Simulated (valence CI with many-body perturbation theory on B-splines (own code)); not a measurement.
Results of a calculation; reference values are marked as such.
Sensitivity of CI+MBPT for Sg XLIV

Method: relativistic CI+MBPT: three valence electrons over a frozen Dirac-Fock core [Kr] 4d10 4f14, a basis of 6 s, 6 p, 5 d, 3 f, 1 g functions for each j, with the one-electron correlation potential Σ1, the two-electron term Σ2, the three-electron term Σ3, Breit, model QED; selected CI, second order for the rest, scaled by the run's own slope (own B-spline code, finite nucleus).

No measured spectrum was set against this ion. As an estimate, large intervals hold to a few tenths of a per cent, small ones and those within an open d or f shell to about a per cent. The list stops below the first excitations out of the core. The start configuration was taken from a lighter ion of the sequence.

The reference run has the lowest level (5s^2 5p1/2) J=1/2 and an ionisation energy of 1859.75 eV. Its largest variational space holds 1697 state functions.

Levels are named by their leading jj configuration (3d3/2^4 stands for four electrons in 3d with j = 3/2), which in mixed levels can hold well under half, so a name can repeat and another be missing. Letters in brackets count levels of one name in rising energy.

Changed runs:
A. lowest core n in screening and Σ2 2 → 4
B. Breit term on → off; QED terms on → off
C. orbitals per symmetry with explicit Σ2 and valence Breit (the others get mean screening factors) 5 → 4
D. Davidson iteration limit 60 → 2 (bad on purpose)

Excitation energies of the reference run in cm⁻¹, and shifts in cm⁻¹:

```tsv
Level	Reference	A	B	C	D
(5s 5p1/2^2) J=1/2	797863	-17	+1626	+3.4	0
(5s^2 5p3/2) J=3/2	1517400	+197	+16146	+26	0
(5s 5p1/2 5p3/2) J=3/2 [a]	2224380	-59	+17791	+24	0
(5s 5p1/2 5p3/2) J=5/2	2281510	+80	+18101	+24	0
(5s 5p1/2 5p3/2) J=3/2 [b]	2351270	+302	+17979	+27	0
(5s 5p1/2 5p3/2) J=1/2	2356620	+430	+17824	+27	0
Ionisation energy (eV)	1859.75	+0.07	+3.83	+0.011	0
```

Run D: The Davidson iterations stopped at their limit.

Run times: 5 timed runs behind this (1 unconverged or failed) lasted 32 to 67 s of wall time each (median 66 s), on one thread of Arm Neoverse V2. The hosts were shared with other jobs, which can slow a run.
